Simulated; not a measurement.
Reactions of C2H6O2SSi (`CC(=S)O[SiH2]O`).

Computed with an electronic-structure code on PBE0-D4/def2-TZVP structures; ΔE is electronic, products minus reactants. CBS: MP2 limit from def2 TZ/QZ plus the TZ coupled-cluster correction, frozen cores. This one scheme is used for every species. DFT in def2-TZVPP. Triplets are unrestricted, without spin–orbit coupling. Each species was taken in one conformer, which may not be the lowest.

```
                                                                  reaction  B2PLYP (kJ/mol)  PBE0-D4 (kJ/mol)
                      `CC(=S)O[SiH2]O` → `[CH2]` (triplet) + `O[SiH2]OC=S`              444               456
                       `CC(=S)O[SiH2]O` + `OCF` → `O[SiH2]OCF` + `CC(O)=S`              -31               -29
         `CC(=S)O[SiH2]O` + `CN[SiH2]O` → `CN([SiH2]O)[SiH2]O` + `CC(O)=S`               10                 0
                         `CC(=S)O[SiH2]O` + `NBS` → `CNBS` + `O[SiH2]OC=S`               49                55
`CC(=S)O[SiH2]O` + `[CH3][AlH][OH]` → `[CH3][Al]([OH])[SiH2]O` + `CC(O)=S`               90                70
                                     `CC(=S)O[SiH2]O` → `O[SiH2]/C(O)=C/S`              141               128
       `CC(=S)O[SiH2]O` + `CN[SiH2]Cl` → `CN([SiH2]O)[SiH2]Cl` + `CC(O)=S`               14                 4
                               `CC(=S)O[SiH2]O` + H₂ → `O[SiH2]OC=S` + CH₄              -55               -45
             `CC(=S)O[SiH2]O` + `O[SiH2]S` → `O[SiH2]O[SiH2]S` + `CC(O)=S`              -55               -57
                                       `CC(=S)O[SiH2]O` → `C=C[Si](O)(O)S`             -130              -133
```

Task: Give the CCSD(T)/CBS values in the same order. (Best estimate.)

Result: Computed: 457, -28, 6, 54, 89, 136, 9, -46, -55, -143 kJ/mol.

Largest T1 diagnostic: 0.017, for `CC(O)=S`.

Wall times of runs on species here (2 to 15 atoms): PBE0-D4/def2-TZVPP single point (20 runs), 0.05 to 8 s each on 2 to 4 threads, plus one NVIDIA H100 GPU for 5 of the runs; PBE0-D4/def2-TZVP vibrational analysis (13 runs), 0.15 s to 5.7 min each on 2 to 4 threads. They ran on various AMD EPYC, Arm Neoverse and Intel Xeon processors (where recorded). Some hosts and some GPUs were shared, so the times are rough. The program was a development build.
